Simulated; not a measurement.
The same ligand exchange along the group C, Si, Ge.

Program: an electronic-structure code. Geometries: PBE0-D4/def2-TZVP. ΔE: electronic, gas phase. CBS: MP2 limit from def2 TZ/QZ plus the TZ coupled-cluster correction, frozen cores. This one scheme is used for every species. Functionals use def2-TZVPP. For Ge outer-core shells are correlated without core-valence functions, which leaves a few kJ/mol of doubt a bond. Scalar relativity is left out up to krypton. One conformer a species, not always the lowest.

```
                                        reaction  CCSD/CBS(def2) (kcal/mol)  B2PLYP (kcal/mol)  LDA (SPW92) (kcal/mol)  B97M-V (kcal/mol)
              `COB(O)O` + H–F → `OB(O)F` + CH₃OH                       -2.8               -4.2                    -2.5               -4.8
       `OB(O)O[SiH3]` + H–F → `OB(O)F` + silanol                       -2.1               -3.9                    -3.2               -4.4
`OB(O)[O][GeH3]` + H–F → `OB(O)F` + `[OH][GeH3]`                       -1.0               -2.8                    -1.9               -3.3
```

Give the CCSD(T)/CBS values in the same order. (An estimate is asked.)

Computed: -2.4, -1.9, -0.6 kcal/mol.

Largest T1 diagnostic: 0.012, for `OB(O)[O][GeH3]`.

Wall-clock times of runs on species here (2 to 10 atoms): PBE0-D4/def2-TZVPP single point (8 runs), 0.15 to 2.5 s each; PBE0-D4/def2-TZVP vibrational analysis (8 runs), 1.2 s to 1.9 min each. They ran on 2 to 4 threads of various Arm Neoverse and Intel Xeon processors (where recorded). Some hosts were shared with other jobs. The program was a development build.
